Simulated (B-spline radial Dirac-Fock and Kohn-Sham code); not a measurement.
Method: ΔSCF Dirac-Fock with Breit, self-energy and vacuum polarisation, finite nucleus, configuration average. Computed with an atomic code on a B-spline grid. Free atoms and ions in their tabulated ground configurations, energies from the vacuum level.

**Question.** Order these levels by binding energy, lowest first.
A. Cl⁺ 2p1/2
B. Xe⁵⁺ 4s
C. Pd⁵⁺ 3d5/2
D. At²⁺ 4d3/2
E. Am⁶⁺ 5s
F. Tc 3d3/2

**Answer.** A (224.5 eV), F (268.9 eV), B (286.2 eV), C (426.5 eV), E (464.8 eV), D (559.4 eV).

**Question.** Order these levels by binding energy, lowest first.
A. Gd 2p3/2
B. Lr⁵⁺ 3s
C. Ta³⁺ 2p1/2
D. Gd⁺ 2s
E. Pb³⁺ 2p3/2
F. Pb 2p1/2

**Answer.** A (7254.6 eV), B (8009.8 eV), D (8400.0 eV), C (11174.0 eV), E (13072.6 eV), F (15206.2 eV).
